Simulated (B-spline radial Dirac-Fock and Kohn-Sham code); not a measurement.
## Compton profile of Ac³⁷⁺

System: Ac³⁷⁺, [Kr] 4d10 4f6.

The run's input, task.json:

```json
{"items": [{
  "Z": 89,
  "q": 37,
  "cfg": [[1, 0, 2], [2, 0, 2], [2, 1, 6], [3, 0, 2], [3, 1, 6], [3, 2, 10], [4, 0, 2], [4, 1, 6], [4, 2, 10], [4, 3, 6]],
  "A": 227,
  "rrms": 5.6697,
  "do": ["scatter"],
  "s": [0.0, 0.06, 0.07, 0.09, 0.1, 0.12, 0.15, 0.18, 0.21, 0.26, 0.31, 0.37, 0.45, 0.54, 0.64, 0.77, 0.93, 1.12, 1.34, 1.61, 1.93, 2.32, 2.78],
  "pz": [0, 0.1, 0.13, 0.18, 0.24, 0.33, 0.44, 0.59, 0.79, 1.1, 1.4, 1.9, 2.6, 3.5, 4.6, 6.2, 8.4, 11.0, 15.0, 20.0, 27.0],
  "hv_scatter": [8047.8, 10000, 20000, 30000, 100000, 200000, 500000, 1000000]
}]}
```

Launch: `python xray_run.py task.json out`

The computed values come from a radial atomic solver: the impulse approximation on relativistic Hartree-Fock (Dirac-Fock) wave functions, averaged over the configuration. pz is in atomic units of momentum; subshell profiles are per electron, for a selection of subshells; open shells are spread over both j values by their weights.

```
  pz  J total  J 2s1/2  J 3p3/2  J 3d5/2   J 4f7/2
   0    2.291   0.0280   0.0392   0.0260    0.0441
0.59    2.285   0.0280   0.0392   0.0260    0.0441
0.79    2.280   0.0279   0.0392   0.0260    0.0441
 1.1    2.268   0.0279   0.0392   0.0260    0.0441
 1.4    2.254   0.0278   0.0392   0.0260    0.0441
 1.9    2.221   0.0277   0.0391   0.0260    0.0441
 2.6    2.157   0.0274   0.0390   0.0260    0.0441
 3.5    2.043   0.0269   0.0386   0.0260    0.0440
 4.6    1.859   0.0261   0.0376   0.0260    0.0434
 6.2    1.537   0.0247   0.0349   0.0258    0.0407
 8.4    1.113   0.0223   0.0287   0.0249    0.0323
  11   0.7647   0.0190   0.0196   0.0227    0.0202
  15   0.4741   0.0138  0.00840   0.0172   0.00759
  20   0.2830  0.00822  0.00265   0.0101   0.00196
  27   0.1486  0.00342  0.00170  0.00387  0.000304
```

J(0) = 2.291. The 4d5/2 subshell gives the largest part, 15 %.

Mean momentum ⟨p⟩ by subshell (a.u.): 1s1/2 105, 2s1/2 37.2, 2p1/2 48.4, 2p3/2 39.8, 3s1/2 18.6, 3p1/2 22.2, 3p3/2 19.6, 3d3/2 23.5, 3d5/2 22.7, 4s1/2 10.5, 4p1/2 11.8, 4p3/2 10.8, 4d3/2 12.2, 4d5/2 11.9, 4f5/2 13.2, 4f7/2 13.1.
